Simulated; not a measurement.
```xyz
12

C    -0.109   -1.021    0.953
N    -0.032   -0.006   -0.065
C     0.745    1.136    0.342
Ga   -0.832   -0.151   -1.694
H    -0.705   -1.869    0.610
H     0.888   -1.397    1.226
H    -0.571   -0.635    1.874
H     1.779    0.854    0.588
H     0.321    1.616    1.236
H     0.781    1.883   -0.454
H    -1.632   -1.466   -1.950
H    -0.634    1.055   -2.665
```

Total charge 0; spin multiplicity 1.

(1) List the r2SCAN/def2-TZVPP orbital energies in eV. (An estimate is asked.)

Answers

(1) Computed: Occupied: -10121.71, -1243.93, -1100.37, -1100.26, -1100.26, -385.22, -273.56, -273.56, -147.53, -100.48, -100.19, -100.19, -23.50, -20.08, -19.95, -19.93, -19.91, -19.89, -18.30, -15.68, -12.44, -11.39, -11.36, -10.23, -9.71, -9.21, -7.90, -7.51, -5.38. Lowest empty: -1.33, 0.67, 0.94, 1.88, 2.31, 2.98, 3.31, 3.72.
